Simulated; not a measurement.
Results of a calculation; reference values are marked as such.
All-electron atom: the einsteinium ion Es3+ in [Rn] 5f10 (the NIST ground configuration).

Code: a radial shooting solver on a logarithmic mesh with Libxc functionals. Model: Dirac Kohn-Sham, BLYP, spin-unpolarised, spherical densities, point nucleus; open shells are shared between the two j in proportion to 2j + 1.

Energy parts (Ry):
total: -68013.7012
kinetic: 87544.1685
electron-nucleus: -179328.1358
Hartree: 24872.5483
exchange-correlation: -1102.2822

Orbitals (lengths in bohr, moments of r in powers of bohr):
\begin{tabular}{lrrrrr}
orbital & occ. & eigenvalue (Ry) & <r> & <r^4> & small-component weight \\ \hline
1s1/2 & 2 & -10217.26 & 0.01216 & 1.303e-07 & 1.52e-01 \\
2s1/2 & 2 & -1965.024 & 0.05020 & 0.00001700 & 3.64e-02 \\
2p1/2 & 2 & -1898.152 & 0.04023 & 9.510e-06 & 3.65e-02 \\
2p3/2 & 4 & -1489.576 & 0.05148 & 0.00002060 & 2.98e-02 \\
3s1/2 & 2 & -508.8756 & 0.1313 & 0.0006043 & 1.26e-02 \\
3p1/2 & 2 & -478.6887 & 0.1228 & 0.0005062 & 1.26e-02 \\
3p3/2 & 4 & -382.7260 & 0.1430 & 0.0008868 & 1.06e-02 \\
3d3/2 & 4 & -336.7714 & 0.1227 & 0.0005502 & 1.05e-02 \\
3d5/2 & 6 & -318.2263 & 0.1285 & 0.0006422 & 1.00e-02 \\
4s1/2 & 2 & -136.5587 & 0.2835 & 0.01183 & 4.71e-03 \\
4p1/2 & 2 & -122.7121 & 0.2808 & 0.01185 & 4.60e-03 \\
4p3/2 & 4 & -96.77926 & 0.3193 & 0.01948 & 3.84e-03 \\
4d3/2 & 4 & -75.33567 & 0.3133 & 0.01957 & 3.63e-03 \\
4d5/2 & 6 & -70.71582 & 0.3244 & 0.02232 & 3.45e-03 \\
4f5/2 & 6 & -42.45792 & 0.3076 & 0.02106 & 3.11e-03 \\
4f7/2 & 8 & -41.18305 & 0.3129 & 0.02242 & 3.04e-03 \\
5s1/2 & 2 & -32.90862 & 0.5776 & 0.1946 & 1.63e-03 \\
5p1/2 & 2 & -27.25274 & 0.5959 & 0.2262 & 1.52e-03 \\
5p3/2 & 4 & -20.58386 & 0.6769 & 0.3769 & 1.23e-03 \\
5d3/2 & 4 & -12.40889 & 0.7414 & 0.5845 & 1.02e-03 \\
5d5/2 & 6 & -11.41969 & 0.7690 & 0.6785 & 9.57e-04 \\
5f5/2 & 4.28571 & -2.52959 & 1.080 & 4.031 & 5.17e-04 \\
5f7/2 & 5.71429 & -2.38941 & 1.113 & 4.628 & 4.92e-04 \\
6s1/2 & 2 & -6.35677 & 1.264 & 4.563 & 4.01e-04 \\
6p1/2 & 2 & -4.65852 & 1.400 & 7.158 & 3.24e-04 \\
6p3/2 & 4 & -3.57338 & 1.647 & 13.78 & 2.32e-04 \\
6d3/2 & 0 & -1.77370 & 2.301 & 57.50 & 1.11e-04 \\
6d5/2 & 0 & -1.69509 & 2.402 & 67.57 & 1.02e-04 \\
7s1/2 & 0 & -1.80266 & 2.978 & 134.9 & 7.52e-05 \\
7p1/2 & 0 & -1.41534 & 3.414 & 234.7 & 5.91e-05 \\
7p3/2 & 0 & -1.23456 & 3.832 & 371.3 & 5.04e-05 \\
\end{tabular}

The highest occupied level is 5f7/2 at -32.510 eV. Summed over all electrons, <r^2> = 48.88 bohr^2, which gives a Langevin (diamagnetic) susceptibility term of -38.7 x 10^-6 cm^3/mol. For comparison, the ionisation energy in NIST's Atomic Spectra Database is 38.8 eV (semi-empirical). In exact Kohn-Sham theory the highest level is minus the ionisation energy, but local and semilocal functionals leave it too shallow, through self-interaction and a potential that decays too fast; potentials with the right tail come closer.

Beside tabulated values, note that spin-unpolarised runs miss the spin-polarisation part of the exchange energy of open shells.

Cost: the calculation behind this took 0.23 s of wall time on one thread (processor not recorded).
